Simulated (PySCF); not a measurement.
Isomers of C4H8OSi, mass 100.034 u with the commonest isotopes. Method used: PBE0-D3(BJ)/def2-SVP geometry optimisation, gas phase in PySCF 2.14.0. One conformer each, none proved a minimum here; rigid rotors.

Question: Order these by rotational constant A, largest first.
A. `C1CC(=O)[C@H]1[SiH3]`
B. `[SiH3:1][O:2][C:3]1=[CH:4][CH2:5][CH2:6]1` with Si1–O2–C3–C4 1°
C. `[CH:1]#[C:2][CH2:3][SiH2:4][O:5][CH3:6]` with C2–C3–Si4–O5 179°, C3–Si4–O5–C6 -179°

Answer: C (13950 MHz), B (9114 MHz), A (4254 MHz).

Question: Order these by rotational constant C, smallest first.
A. `O=C1CC[C@@H]1[SiH3]`
B. `[CH:1]#[C:2][CH2:3][SiH2:4][O:5][CH3:6]` with C2–C3–Si4–O5 179°, C3–Si4–O5–C6 -179°
C. `[SiH3:1][O:2][C:3]1=[CH:4][CH2:5][CH2:6]1` with Si1–O2–C3–C4 1°

Answer: B (1086 MHz), C (1404 MHz), A (1710 MHz).

Question: Order these by dipole moment, largest first.
A. `[SiH3:1][O:2][C:3]1=[CH:4][CH2:5][CH2:6]1` with Si1–O2–C3–C4 1°
B. `O=C1CC[C@@H]1[SiH3]`
C. `[CH:1]#[C:2][CH2:3][SiH2:4][O:5][CH3:6]` with C2–C3–Si4–O5 179°, C3–Si4–O5–C6 -179°

Answer: B (2.70 D), C (1.20 D), A (0.60 D).

| SMILES | point group | Ia (u·Å²) | Ib (u·Å²) | Ic (u·Å²) | κ | μa (D) | μb (D) | μc (D) |
| --- | --- | --- | --- | --- | --- | --- | --- | --- |
| O=C1CC[C@@H]1[SiH3] | C1 | 118.81 | 216.77 | 295.54 | -0.51 | 0.54 | 2.64 | 0.23 |
| C#CC[SiH2]OC | near Cs | 36.23 | 441.50 | 465.34 | -0.99 | 1.16 | 0.31 | 0.00 |
| [SiH3]OC1=CCC1 | Cs | 55.45 | 317.02 | 360.00 | -0.95 | 0.38 | 0.46 | 0.02 |

Time and hardware: 3 timed runs behind this (PBE0-D3(BJ)/def2-SVP geometry optimisation; inputs of 14 atoms) needed 38 to 62 s of wall time each, on one thread of Arm Neoverse N1 or Arm Neoverse V1. The hosts were shared, so the times are rough.
